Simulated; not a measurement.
Harmonic frequencies (cm⁻¹) at PBE0-D4/def2-TZVP from the program: 14, 61, 84, 170, 186, 222, 278, 332, 426, 443, 634, 640, 736, 740, 795, 833, 836, 889, 914, 921, 931, 961, 963, 2227, 2227, 2233, 2269, 2269, 3923, 3924.

Each molecule was computed in one conformer, which needn't be the lowest.

Question: Which molecule is it?
A. `C=C[SiH2]O[SiH2]F`
B. `O[SiH2]C#C[SiH2]O`
C. `O[SiH](O)C#C[SiH3]`
D. `N[SiH2][SiH2]N`

Answer: B.

Wall-clock times of runs on species here: PBE0-D4/def2-TZVP vibrational analysis (4 runs), 68 s to 4.1 min each. They ran on 2 to 4 threads of AMD EPYC 7R13 or Intel Xeon 6975P-C (where recorded), plus one NVIDIA H100 GPU for 2 of the runs. Some shared hosts and GPUs; development build.
